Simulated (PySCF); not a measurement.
Isomers of C7H9O2P. Computed with PBE0-D3(BJ)/def2-SVP geometry optimisation, gas phase (PySCF). One conformer each; no zero-point energy, no entropy. No frequencies were run at this level. Point groups hold within 0.08 Å.

Question: Order them by energy at this level, lowest first, and give relative energies in kJ/mol.
A. `[CH2:1]=[CH:2][C:3]1=[C:4]([CH3:5])[P@:6]1(=[O:7])[C:8]([CH3:9])=[O:10]` with C1–C2–C3–C4 -178°, C4–P6–C8–C9 161°
B. `[CH3:1][C@@H:2]1[CH2:3][P@@:4]1(=[O:5])[c:6]1[cH:7][cH:8][o:9][cH:10]1` with C3–P4–C6–C7 24°
C. `[CH:1]#[C:2][P:3]([CH2:4][CH:5]=[CH2:6])[C:7](=[O:8])[O:9][CH3:10]` with C2–P3–C4–C5 67°, P3–C4–C5–C6 109°, C2–P3–C7–O8 130°, P3–C7–O9–C10 -177°
D. `[CH3:1][C@@H:2]1[CH2:3][P@:4]1(=[O:5])[c:6]1[cH:7][cH:8][cH:9][o:10]1` with C3–P4–C6–C7 162°
E. `[CH3:1][P@:2](=[O:3])([OH:4])[c:5]1[cH:6][cH:7][cH:8][cH:9][cH:10]1` with C1–P2–O4–H 169°, C1–P2–C5–C6 -113°

Answer: E (0.0), B (267.9), D (273.6), A (367.2), C (432.7).

As drawn, the lowest has an aromatic ring, an O–H bond and a P=O bond, which the highest lacks; the highest has a C=O bond, a C≡C bond and a C(=O)–O unit, which the lowest lacks. Neighbours about 10 kJ/mol apart or less (C[C@@H]1C[P@@]1(=O)c1ccoc1 and C[C@@H]1C[P@]1(=O)c1ccco1) can change places with a better method, another conformer or zero-point energy.

```
                    SMILES      E (Eh)  E rel (kJ/mol)  dipole (D)  point group       A, B, C (MHz)
      C[P@](=O)(O)c1ccccc1  -763.01295             0.0        3.28           C1  2376, 785.4, 691.0
C[C@@H]1C[P@@]1(=O)c1ccoc1  -762.91091           267.9        4.03           C1  2654, 730.2, 637.1
 C[C@@H]1C[P@]1(=O)c1ccco1  -762.90875           273.6        3.94           C1  1949, 949.3, 730.2
 C=CC1=C(C)[P@]1(=O)C(C)=O  -762.87310           367.2        2.26           C1  1375, 868.9, 771.7
         C#CP(CC=C)C(=O)OC  -762.84813           432.7        1.60           C1  1947, 687.5, 544.5
```

How do the relative energies change in single points at PBE0/pcSseg-1 (no added dispersion term) on the same geometries?

| SMILES | PBE0-D3(BJ)/def2-SVP (kJ/mol) | PBE0/pcSseg-1 (kJ/mol) | shift |
| --- | --- | --- | --- |
| C[P@](=O)(O)c1ccccc1 | 0.0 | 0.0 | 0.0 |
| C[C@@H]1C[P@@]1(=O)c1ccoc1 | 267.9 | 271.3 | +3.4 |
| C[C@@H]1C[P@]1(=O)c1ccco1 | 273.6 | 277.2 | +3.6 |
| C=CC1=C(C)[P@]1(=O)C(C)=O | 367.2 | 356.1 | -11.1 |
| C#CP(CC=C)C(=O)OC | 432.7 | 424.1 | -8.6 |

Each column counts from its own lowest isomer. The order is unchanged; the largest shift is 11.1 kJ/mol.

Wall-clock times with 19 atoms in the input: PBE0/pcSseg-1 NMR shielding (5 runs), 43 to 81 s each; PBE0-D3(BJ)/def2-SVP geometry optimisation (5 runs), 2.9 to 4.5 min each. They ran on one thread of various Arm Neoverse and Intel Xeon processors. Each time covers all that its run computed. The hosts were shared with other jobs.
